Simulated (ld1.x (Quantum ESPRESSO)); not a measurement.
**How hard is this berkelium TM semilocal potential?**

ld1.x (Quantum ESPRESSO) 7.5 input, shortened:

```
&input
   title='Bk', zed=97., rel=1, dft='PBE', iswitch=3,
   config='[Rn] 5f9 6d0 7s2 7p0'
 /
 &inputp
   pseudotype=1, tm=.true., lloc=0,
   nlcc=.true., rcore=0.65
 /
4
7P  2  1   0.00   0.00  4.20  4.20  0.0
6D  3  2   0.00   0.00  2.50  2.50  0.0
5F  4  3   9.00   0.00  1.10  1.10  0.0
7S  1  0   2.00   0.00  3.20  3.20  0.0
 &test
   configts(1)='5f9 6d0 7s2 7p0'
 /
```

The pseudo-atom Hamiltonian at the reference potential is diagonalised in spherical Bessel functions j_l(qr) that vanish at 20 bohr, with q² up to the cutoff. All-electron valence levels (Ry): 7p -0.0656, 6d -0.0659, 5f -0.2629, 7s -0.2894.

**Question.** How do the lowest levels (Ry) of each channel move with the cutoff, and are there ghosts?

**Answer.**

| cutoff (Ry) | p #1 | p #2 | d #1 | f #1 | s #1 | Σ f·Δε (mRy) |
| --- | --- | --- | --- | --- | --- | --- |
| 8 | -0.0654 | 0.0553 | -0.0584 | 0.0811 | -0.2883 | 3097.9 |
| 21 | -0.0654 | 0.0553 | -0.0658 | 0.0811 | -0.2894 | 3095.5 |
| 45 | -0.0654 | 0.0553 | -0.0659 | 0.0810 | -0.2894 | 3094.9 |
| 80 | -0.0654 | 0.0553 | -0.0659 | -0.0305 | -0.2894 | 2091.2 |
| 140 | -0.0654 | 0.0553 | -0.0659 | -0.2540 | -0.2894 | 79.6 |
| 260 | -0.0654 | 0.0553 | -0.0659 | -0.2628 | -0.2894 | 0.3 |
| 400 | -0.0654 | 0.0553 | -0.0659 | -0.2629 | -0.2894 | 0.0 |

Result: no extra level below or beside the all-electron valence levels (p, d, f, s tested); the semilocal form is local in each channel, so this says nothing of the separable form that plane-wave codes build from it; 10 mRy is reached at 180 Ry and 1 mRy at 200 Ry.

Its largest configuration-test error is -3425 meV.

Time and hardware: the run behind this needed 2.8 s on one thread (processor not recorded).
